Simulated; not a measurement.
`BN([SiH3])CC` + `C[NH][SnH2][OH]` → `C[N](C)[SnH2][OH]` + `BN(C)[SiH3]`  (substitution at a C–C bond)

Computed with an electronic-structure code on PBE0-D4/def2-TZVP structures; ΔE is electronic, products minus reactants. CCSD(T)/CBS adds triple-zeta CCSD(T) − MP2 to the extrapolated MP2 energy (def2 sets, frozen cores). DFT in def2-TZVPP. Elements past krypton have def2 core potentials. For Sn outer-core shells are correlated without core-valence functions, which leaves a few kJ/mol of doubt a bond. Each species was taken in one conformer, which may not be the lowest.

```tsv
level	ΔE (eV)
PBE0-D4	0.36
r2SCAN	0.36
SCS-MP2/def2-TZVPP	0.37
CCSD(T)/def2-TZVPP	0.37
```

**Question.** What does CCSD(T)/CBS give? (Best estimate.)

**Answer.** The program gave: +0.37 eV. The listed levels differ from it by -0.01, -0.01, 0.00, 0.00 eV.

Largest T1 diagnostic among the species: 0.013.

CCSD(T)/CBS has its own doubt, a few kJ/mol and more with outer-core shells, so smaller differences from it don't rank the levels.

Wall times of runs on species here: CCSD(T)/def2-TZVPP single point (4 runs), 4.5 s to 24 min each. They ran on 2 to 4 threads of various AMD EPYC and Arm Neoverse processors (where recorded), plus one NVIDIA H100 GPU for one of the runs. Some shared hosts and GPUs; development build.
